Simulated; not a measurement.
```yaml
crystal:
  periodic: [false, false, false]
  atoms:
    - {symbol: F, position_ang: [-2.247165, -0.428279, 2.111280]}
    - {symbol: Ga, position_ang: [-1.028774, -0.208135, 0.907538]}
    - {symbol: N, position_ang: [0.747400, 0.076806, 0.573860]}
    - {symbol: C, position_ang: [0.438958, -0.006662, -0.859755]}
    - {symbol: O, position_ang: [-0.931410, -0.376811, -0.899286]}
    - {symbol: H, position_ang: [1.388608, 0.786777, 0.892066]}
    - {symbol: H, position_ang: [0.598609, 0.946769, -1.380158]}
    - {symbol: H, position_ang: [1.033764, -0.790444, -1.345535]}
basis:
  gaussian: {orbitals: LANL2DZ, final_grid: {core_spheres: 20, valence_spheres: 16, degree: 47}}
hamiltonian: {xc: {name: rPW86-PBE}, dispersion: rvv10}
accuracy: high
output: {forces: true}
```

```sh
$ dft run in.yaml --threads 4 --pin off --events-out ev --progress --plain --max-ram 10444MiB
```

Shortened log:

```
Error: <dir> can't be read: No such file or directory (os error 2)
```
